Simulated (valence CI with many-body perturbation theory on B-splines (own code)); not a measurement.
# Ladder of approximations for Fm18+

Calculated by valence CI with perturbative core correlation (CI+MBPT): four valence electrons over a frozen Dirac-Fock core [Xe] 4f14 5d10, radial functions for each j: 8 s, 8 p, 9 d, 9 f, 6 g, 3 h, 2 i, with the one-electron correlation potential Σ1, the two-electron term Σ2, the three-electron term Σ3, Breit, model QED; selected CI, second order for the rest, scaled by the run's own slope (own B-spline code, finite nucleus).

No measured levels were compared; by estimate terms of the open shell hold to a few per cent of their energy, and close levels can change places; configurations with another count of f electrons can be misplaced by thousands of cm⁻¹. Core correlation moves these levels by up to 16000 cm⁻¹, and in measured spectra 5 to 20 % of such shifts remained as error; rates that hang on mixing are uncertain with them.

Each rung adds one term. CI alone is the Dirac-Coulomb CI over the frozen core; QED comes last and gives the full result, which names the levels. Energies are above (5f5/2^2 6s^2) J=4 on the same rung, in cm⁻¹. A blank means that the level has no clear partner on that rung.

Levels are named by their leading jj configuration (3d3/2^4 stands for four electrons in 3d with j = 3/2), which in mixed levels can hold well under half, so a name can repeat and another be missing.

```
                 Level  CI alone
    (5f5/2^2 6s^2) J=2      8822
(5f5/2 5f7/2 6s^2) J=5     22812
(5f5/2 5f7/2 6s^2) J=4     27079
(5f5/2 5f7/2 6s^2) J=3     28139
    (5f5/2^2 6s^2) J=0     38193
(5f5/2 5f7/2 6s^2) J=6     39589
(5f5/2 5f7/2 6s^2) J=1     54074
    (5f7/2^2 6s^2) J=4     53621
(5f5/2 6s^2 6p1/2) J=3     36784
    (5f7/2^2 6s^2) J=6     61470
    (5f7/2^2 6s^2) J=2     73721
(5f7/2 6s^2 6p1/2) J=3     66890
(5f7/2 6s^2 6p1/2) J=4     72222
      (5f5/2^3 6s) J=4    193759
      (5f5/2^3 6s) J=5    201476
```

**Question.** What do these energies become with core correlation, Breit and QED?

**Answer.** (5f5/2^2 6s^2) J=2 9482 (+660); (5f5/2 5f7/2 6s^2) J=5 23559 (+747); (5f5/2 5f7/2 6s^2) J=4 29043 (+1964); (5f5/2 5f7/2 6s^2) J=3 29618 (+1478); (5f5/2^2 6s^2) J=0 38311 (+118); (5f5/2 5f7/2 6s^2) J=6 40138 (+549); (5f5/2 5f7/2 6s^2) J=1 53486 (-588); (5f7/2^2 6s^2) J=4 55861 (+2240); (5f5/2 6s^2 6p1/2) J=3 56088 (+19304); (5f7/2^2 6s^2) J=6 60761 (-710); (5f7/2^2 6s^2) J=2 75754 (+2032); (5f7/2 6s^2 6p1/2) J=3 86471 (+19581); (5f7/2 6s^2 6p1/2) J=4 91460 (+19239); (5f5/2^3 6s) J=4 180164 (-13596); (5f5/2^3 6s) J=5 188360 (-13116).

**Question.** How does the ionisation energy move along the ladder, and which term matters most?

**Answer.** CI alone 359.74, + Σ1 362.29, + Σ2 364.15, + Σ3 364.07, + Breit 364.12, + QED 364.20 eV. The largest step is Σ1, 2.54 eV. NIST lists 377 ± 19 eV (theoretical).

Time and hardware: the run behind this took 8.3 min of wall time on one thread of Intel Xeon at 2.3 GHz. The host was shared with other jobs.
